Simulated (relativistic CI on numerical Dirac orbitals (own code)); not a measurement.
**Judd-Ofelt analysis for Bk3+**

Calculated at this level of theory: Dirac-Coulomb-Breit CI, separate exchange-only KLI orbitals for each configuration, a model potential for QED, valence Slater integrals scaled by 0.7 (own radial code, finite nucleus).

Configuration 5f8 alone, in intermediate coupling. Take Ω₂ = 5.18, Ω₄ = 1.1, Ω₆ = 3.49 (10⁻²⁰ cm²) and refractive index n = 1.55 as given. A_ED = 64π⁴e²ν³ n(n² + 2)²/[27h(2J + 1)] Σ Ω_λ |U^λ|², in Gaussian units with ν in cm⁻¹, and A_MD is n³ times the free-ion magnetic-dipole rate; a dash marks a rate that is forbidden or under 2 % of the level's free-ion decay.

Emitting level 5L_10 at 16915 cm⁻¹ (radiative decay alone: multiphonon quenching in a host is left out, and the level can lie too high or too low):

```tsv
To	ν (cm⁻¹)	U² squared	U⁴ squared	U⁶ squared	Free-ion A(M1) (s⁻¹)
7F_6	16915	0.0000	0.0011	0.4905	-
7F_4	13322	0.0000	0.0000	0.5353	-
7F_5	11765	0.0000	0.0000	0.0103	-
7F_2	9483	0.0000	0.0000	0.0000	-
7F_3	9468	0.0000	0.0000	0.0000	-
7F_1	7451	0.0000	0.0000	0.0000	-
7F_0	7369	0.0000	0.0000	0.0000	-
3H_6	4190	0.0000	0.0354	0.6886	-
7F_4	2444	0.0000	0.0000	0.3402	-
```

(1) Give the rates, branching ratios and the radiative lifetime.

Answers

(1) The rates are:

```csv
To,λ (nm),A_ED (s⁻¹),A_MD (s⁻¹),β (%)
7F_6,591,954,0,64.0
7F_4,751,508,0,34.1
7F_5,850,6.71,0,0.5
7F_2,1055,0,0,0.0
7F_3,1056,0,0,0.0
7F_1,1342,0,0,0.0
7F_0,1357,0,0,0.0
3H_6,2387,20.7,0,1.4
7F_4,4091,1.99,0,0.1
```

τ_rad = 6.71e-04 s. Computed level positions enter as ν³, so measured ones would change the rates. For the strongest line (591 nm) and an assumed effective width Δλ = 10 nm (300 cm⁻¹), the Füchtbauer-Ladenburg formula σ = λ⁴A/(8πcn²Δλ) gives a peak emission cross-section of 0.61 × 10⁻²⁰ cm².

Cost: the run behind this took 0.21 s (wall time) on one thread (processor not recorded).
